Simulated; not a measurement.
Reactions of C2H8GeO2Si (`C=C[SiH](O)[GeH2][OH]`).

Isolated molecules relaxed with PBE0-D4/def2-TZVP; ΔE leaves out vibrations. CCSD(T)/CBS is the MP2 limit (def2-TZVPP, def2-QZVPP) plus CCSD(T) − MP2 in def2-TZVPP, frozen cores. This one scheme is used for every species. DFT in def2-TZVPP. No spin–orbit coupling; open shells (•) take unrestricted orbitals. def2 core potentials past Kr. For Ge, I outer-core shells are correlated without core-valence functions, which leaves a few kJ/mol of doubt a bond. Scalar relativity is left out up to krypton. One conformer a species, not always the lowest.

```
                                                        reaction  CCSD(T)/CBS(def2) (eV)
      `C=C[SiH](O)[GeH2][OH]` + H₂ → `O[SiH2][GeH2][OH]` + `C=C`                   -0.03
         `C=C[SiH](O)[GeH2][OH]` → `C=[CH][GeH2][OH]` + `O[SiH]`                       ?
   `C=C[SiH](O)[GeH2][OH]` + HI → `[OH][GeH2][I]` + `C=C[SiH2]O`                       ?
   `C=C[SiH](O)[GeH2][OH]` + CH₄ → `C[SiH](O)[GeH2][OH]` + `C=C`                    0.17
   `C=C[SiH](O)[GeH2][OH]` + H–F → `[OH][GeH2][SiH](O)F` + `C=C`                   -1.37
`C=C[SiH](O)[GeH2][OH]` + `CCO` → `C=COCC` + `O[SiH2][GeH2][OH]`                    0.59
   `C=C[SiH](O)[GeH2][OH]` + H₂O → `C=C[SiH](O)O` + `[OH][GeH3]`                   -1.03
            `C=C[SiH](O)[GeH2][OH]` → `[OH][GeH]` + `C=C[SiH2]O`                    1.18
  `C=C[SiH](O)[GeH2][OH]` + HCl → `C=C[SiH](O)Cl` + `[OH][GeH3]`                       ?
          `C=C[SiH](O)[GeH2][OH]` → `[OH][GeH2]`• + `C=C[SiH]O`•                    3.39
```

Problem. Fill in the missing values. (Estimate.)

Solution. The program gave: `C=C[SiH](O)[GeH2][OH]` → `C=[CH][GeH2][OH]` + `O[SiH]`: +2.16 eV; `C=C[SiH](O)[GeH2][OH]` + HI → `[OH][GeH2][I]` + `C=C[SiH2]O`: -0.80 eV; `C=C[SiH](O)[GeH2][OH]` + HCl → `C=C[SiH](O)Cl` + `[OH][GeH3]`: -1.03 eV.

Largest T1 diagnostic: 0.027, for `C=C[SiH]O`•, so its coupled-cluster energy is less sure.

Wall-clock times of runs on species here (2 to 14 atoms): PBE0-D4/def2-TZVPP single point (23 runs), 0.05 to 9 s each on 2 to 4 threads, plus one NVIDIA H100 GPU for 2 of the runs; PBE0-D4/def2-TZVP vibrational analysis (20 runs), 0.15 s to 4 min each on 2 to 4 threads. They ran on various AMD EPYC, Arm Neoverse and Intel Xeon processors (where recorded). Some hosts and some GPUs were shared, so the times are rough. The program was a development build.
